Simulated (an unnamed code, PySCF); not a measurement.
C4H10Si2, SMILES C=C[SiH2]/C=C/[SiH3]. Atoms are numbered in the order given.

```xyz
16

C      3.6182    -0.9154    -0.0803
C      2.5600    -0.3174     0.4846
Si     1.2928     0.6804    -0.4705
C     -0.4137    -0.0956    -0.3306
C     -1.4825     0.5134     0.2195
Si    -3.1812    -0.2694     0.3782
H      3.8156    -0.8437    -1.1562
H      4.3378    -1.5027     0.5019
H      2.4200    -0.4311     1.5686
H      1.1934     2.0715     0.0653
H      1.7330     0.7210    -1.8980
H     -0.5366    -1.1208    -0.7117
H     -1.3564     1.5377     0.6020
H     -4.2068     0.5418    -0.3442
H     -3.5958    -0.3448     1.8116
H     -3.1419    -1.6447    -0.1978
```
Charge 0, spin multiplicity 1.

Geometry optimised at B3LYP-D3(BJ)/def2-SVP. The structure was generated by enumeration; whether it is a known compound was not checked. One conformer was computed; it need not be the lowest.

Two levels are set side by side: PBE-D3(BJ)/def2-SVP (unnamed code) and B3LYP-D3(BJ)/def2-SVP (unnamed code). Each level has its own optimised geometry; the coordinates shown are those of the second. Frequencies come from the Hessian of PySCF at each geometry. Differences are taken from unrounded values.

```json
[
 {"quantity": "mean bond length (Å)", "B3LYP-D3(BJ)": "1.419"},
 {"quantity": "bond C1–C2 (Å)", "B3LYP-D3(BJ)": "1.340"},
 {"quantity": "bond C2–Si3 (Å)", "B3LYP-D3(BJ)": "1.874"},
 {"quantity": "bond Si3–C4 (Å)", "B3LYP-D3(BJ)": "1.880"},
 {"quantity": "bond C4–C5 (Å)", "B3LYP-D3(BJ)": "1.347"},
 {"quantity": "bond C5–Si6 (Å)", "B3LYP-D3(BJ)": "1.877"},
 {"quantity": "bond C1–H7 (Å)", "B3LYP-D3(BJ)": "1.096"},
 {"quantity": "bond C1–H8 (Å)", "B3LYP-D3(BJ)": "1.096"},
 {"quantity": "bond C2–H9 (Å)", "B3LYP-D3(BJ)": "1.099"},
 {"quantity": "bond Si3–H10 (Å)", "B3LYP-D3(BJ)": "1.494"},
 {"quantity": "bond Si3–H11 (Å)", "B3LYP-D3(BJ)": "1.494"},
 {"quantity": "bond C4–H12 (Å)", "B3LYP-D3(BJ)": "1.101"},
 {"quantity": "bond C5–H13 (Å)", "B3LYP-D3(BJ)": "1.101"},
 {"quantity": "bond Si6–H14 (Å)", "B3LYP-D3(BJ)": "1.494"},
 {"quantity": "bond Si6–H15 (Å)", "B3LYP-D3(BJ)": "1.494"},
 {"quantity": "bond Si6–H16 (Å)", "B3LYP-D3(BJ)": "1.492"},
 {"quantity": "highest harmonic wavenumber (cm⁻¹)", "B3LYP-D3(BJ)": "3201"},
 {"quantity": "mean harmonic wavenumber (cm⁻¹)", "B3LYP-D3(BJ)": "1220"},
 {"quantity": "zero-point energy (kcal/mol)", "B3LYP-D3(BJ)": "73.28"}
]
```

Question: What does PBE-D3(BJ) give, and how far is it from B3LYP-D3(BJ)? (The exact figures need the calculation; the answer reports its results.)

Answer: 
```csv
quantity,PBE-D3(BJ),PBE-D3(BJ) minus B3LYP-D3(BJ)
mean bond length (Å),1.428,0.009
bond C1–C2 (Å),1.348,0.008
bond C2–Si3 (Å),1.880,0.006
bond Si3–C4 (Å),1.886,0.006
bond C4–C5 (Å),1.356,0.009
bond C5–Si6 (Å),1.882,0.005
bond C1–H7 (Å),1.104,0.008
bond C1–H8 (Å),1.104,0.008
bond C2–H9 (Å),1.107,0.008
bond Si3–H10 (Å),1.508,0.014
bond Si3–H11 (Å),1.508,0.014
bond C4–H12 (Å),1.109,0.008
bond C5–H13 (Å),1.109,0.008
bond Si6–H14 (Å),1.507,0.013
bond Si6–H15 (Å),1.507,0.013
bond Si6–H16 (Å),1.505,0.013
highest harmonic wavenumber (cm⁻¹),3139,-62
mean harmonic wavenumber (cm⁻¹),1184,-37
zero-point energy (kcal/mol),71.08,-2.20
```

Exact exchange shortens and stiffens bonds; PBE has none. Differences between two approximate levels are no errors against the true value.
